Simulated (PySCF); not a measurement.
Static response to an electric field

Species: C5H8N2OS.
Atom-mapped SMILES: `[CH3:1][CH2:2][c:3]1[n:4][s:5][n:6][c:7]1[CH2:8][OH:9]` (hydrogens: H10, H11, H12 on C1; H13, H14 on C2; H15, H16 on C8; H17 on O9)

Cartesian coordinates in Å at the GFN2-xTB level; atoms count from 1:
```xyz
17
C5H8N2OS angstrom
C     -2.002   -0.901   -0.372
C     -1.277   -0.364    0.865
C     -0.381    0.767    0.496
N     -0.777    2.017    0.594
S      0.394    3.009    0.074
N      1.466    1.843   -0.294
C      0.939    0.667   -0.028
C      1.736   -0.580   -0.233
O      2.832   -0.402   -1.086
H     -1.291   -1.226   -1.128
H     -2.631   -0.125   -0.801
H     -2.629   -1.746   -0.098
H     -2.012   -0.006    1.586
H     -0.684   -1.158    1.324
H      1.110   -1.366   -0.668
H      2.075   -0.931    0.759
H      3.125    0.515   -1.001
```

Level: PBE0/def2-SVPD (PySCF), static field, nuclei fixed, core orbitals frozen in the response. The polarisability tensor in these axes (au):

```
x    95.74   3.86  -8.12
y     3.86 114.28  -0.15
z    -8.12  -0.15  70.84
```

Diagonalise the tensor; give its mean and Δα, where Δα² is half the sum of the squared differences of the eigenvalues.

Principal values 68.41, 97.32 and 115.13 au; mean 93.62 au = 13.87 Å³ = 15.44 × 10⁻⁴⁰ C²·m²/J; Δα = 40.84 au (44 % of the mean).

What is the dipole moment, and where does it point?

(-1.34, -0.97, 1.14) D, 2.01 D in size, pointing from the negative to the positive side. Measured along this direction, the outermost atoms are H17 at the negative end and H12 at the positive end.

Sum over states: ᾱ = Σ f/ω², ω in Eh. What share falls to these 6 lowest TDDFT singlets (eV, f)? 5.12, 0.0014; 5.28, 0.1707; 5.73, 0.0363; 6.04, 0.0008; 6.27, 0.0029; 6.67, 0.0072.

They add up to 5.58 au, 6.0 % of the 93.62 au; the largest single term is 4.53 au, from the state at 5.28 eV. Terms in order: 0.04, 4.53, 0.82, 0.02, 0.06, 0.12 au. Higher excitations give the rest. The strengths listed sum to 0.219.

Traceless (Buckingham) quadrupole moment about the centre of nuclear charge: eigenvalues?

-13.23, 2.59, 10.64 D·Å. The values depend on the origin, since the dipole doesn't vanish. The electronic extent ⟨r²⟩ about the same centre is 1450 bohr², a root-mean-square distance of 2.31 Å for the 76 electrons.

What molar refraction does this α imply?

Lorentz–Lorenz: R = (4π/3)N_A α = 2.5225 cm³/(mol·Å³) × 13.87 Å³ = 35.0 cm³/mol, in the limit of long wavelengths.

Give the principal axes and the span of the nuclei along them.

Largest value along (0.21, 0.98, -0.04), where the nuclei span 5.28 Å; middle along (0.93, -0.22, -0.29), 5.42 Å; least along (0.29, -0.02, 0.96), 2.86 Å. 

Geometry: GFN2-xTB, one conformer, isolated molecule.

Run time: the TDDFT PBE0/def2-SVPD run behind this (17 atoms in its input) needed 81 s of wall time on one thread of Intel Xeon Platinum 8488C, with a peak memory of 1 GiB. The host was shared, so the time is rough.
